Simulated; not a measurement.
Total energies of Co(CCH)(CO)4 (C6HCoO4) from the program at PBE-D4/def2-TZVP, gas phase (1 Eh = 27.2114 eV = 2625.5 kJ/mol). The reference geometry is relaxed at PBE-D4/def2-SVP.

```
                 state                    geometry  energy (Eh)
      charge 0 singlet                   reference  -1912.38213
      charge 1 doublet                   reference  -1912.05677
     charge -1 doublet                   reference  -1912.39703
     charge -1 doublet  relaxed at PBE-D4/def2-SVP  -1912.42826
      charge 0 triplet  relaxed at PBE-D4/def2-SVP  -1912.31788
free Co atom (quartet)                           –  -1382.48419
 free C atom (triplet)                           –    -37.79597
 free H atom (doublet)                           –     -0.49962
 free O atom (triplet)                           –    -75.00967
```

(1) Work out the vertical ionisation energy to the doublet.

(2) Work out the vertical electron affinity, to the doublet.

(3) Give the fundamental gap IE − EA, the Mulliken electronegativity (IE + EA)/2 and the hardness (IE − EA)/2.

(4) How much does the charge -1 doublet relax, and what is the adiabatic electron affinity?

(5) Which of the charge 0 states is lowest, and how far above it are the others?

(6) What is the binding energy per atom against free atoms?

(1) E(charge 1 doublet) − E(charge 0 singlet) = -1912.05677 − (-1912.38213) = 0.32536 Eh = 8.85 eV. For comparison, −ε of the highest occupied level is 6.18 eV at this level, 2.67 eV less.

(2) E(charge 0 singlet) − E(charge -1 doublet) = -1912.38213 − (-1912.39703) = 0.01490 Eh = 0.41 eV. The basis lacks diffuse functions, which makes affinities too small.

(3) From the values in Eh: IE − EA = 0.32536 − 0.01490 = 0.31046 Eh = 8.45 eV; (IE + EA)/2 = 4.63 eV; (IE − EA)/2 = 4.22 eV. The HOMO–LUMO gap of the same run is 3.22 eV, 5.23 eV smaller than the fundamental gap.

(4) Relaxation: -1912.39703 − (-1912.42826) = 0.03123 Eh = 0.85 eV. Adiabatic electron affinity: 0.04613 Eh = 1.26 eV, without zero-point energy. 

(5) The singlet. triplet: -1912.31788 − (-1912.38213) = 0.06425 Eh = 168.7 kJ/mol.

(6) Atoms: 1 × (-1382.48419) + 6 × (-37.79597) + 1 × (-0.49962) + 4 × (-75.00967) = -1909.79831 Eh. Binding: -1909.79831 − (-1912.38213) = 2.58382 Eh = 70.31 eV, or 5.86 eV for each of 12 atoms (no zero-point energy, no counterpoise term).

At PBE-D4/def2-TZVP the highest occupied level of the charge -1 doublet lies above zero (up to 2.18 eV). By energy differences its removal costs 0.41 eV (vertical, to the charge 0 singlet, at PBE-D4/def2-TZVP); self-interaction error and the lack of diffuse functions both raise the level. At PBE-D4/def2-TZVP the highest occupied level of the relaxed charge -1 doublet lies above zero (up to 0.30 eV). By energy differences its removal costs 1.26 eV (each at its own geometry, to the charge 0 singlet, at PBE-D4/def2-TZVP); self-interaction error and the lack of diffuse functions both raise the level.

Run times: 5 timed runs behind this (PBE-D4/def2-TZVP single point; inputs of 12 atoms) needed 3.2 to 7 s of wall time each (median 3.7 s), on one NVIDIA H100 GPU, with 2 threads of AMD EPYC 7R13. Launch command: `dft run in.yaml --threads 2 --pin off --events-out ev --progress --plain --max-ram 22528MiB --backend cuda --devices 0, --max-vram 18GiB`. The hosts and some GPUs were shared, and the program was a development build.
